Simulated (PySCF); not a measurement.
All values below come from B3LYP-D3(BJ)/def2-TZVP run with PySCF. All species are isolated molecules in the gas phase. 

Reference species (SMILES): `[O+]C=O` (charge +1, multiplicity 3).

```
Quantity                           Value
-----------------------------  ---------
highest occupied spin orbital  -18.72 eV
```

After one change: the highest occupied spin orbital goes up by 3.40 eV.

What was changed between the two runs? The new species is one of these.
(A) `O=C[S+]`
(B) `[SiH3][S+]`
(C) `C[O+]`
(D) `C#C[S+]`

A, `O=C[S+]`
